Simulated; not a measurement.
Db+, 104 electrons, occupied as [Rn] 5f14 6d2 7s2. All-electron calculation, scalar-relativistic Kohn-Sham, B86b exchange with PBE correlation, spin-polarised, spherical densities, point nucleus; open shells are filled with parallel spins first (spin-orbit coupling, left out, can overturn this in heavy ions). Program: a radial shooting solver on a logarithmic mesh with Libxc functionals.

Normalised radial functions P(r) = r R(r), r in bohr:

r         5f down
0.002288   0.0000
0.003125   0.0000
0.004269   0.0000
0.00588    0.0001
0.008032   0.0002
0.01097    0.0005
0.01499    0.0015
0.02048    0.0042
0.0282     0.0121
0.03853    0.0320
0.05264    0.0779
0.07191    0.1712
0.09904    0.3326
0.1353     0.5254
0.1848     0.6342
0.2525     0.4728
0.345     -0.0453
0.4751    -0.7307
0.649     -1.1325
0.8867    -1.0703
1.211     -0.7266
1.655     -0.3718
2.279     -0.1392
3.113     -0.0384
4.253     -0.0068
5.811     -0.0007
7.939     0.0000

5f down: eigenvalue -32.063 eV, 1 radial node at r = 0.338 bohr, <r> = 0.896 bohr, 90 % of the charge inside 1.39 bohr.

Cost: the calculation behind this needed 0.55 s of wall time on one thread (processor not recorded).
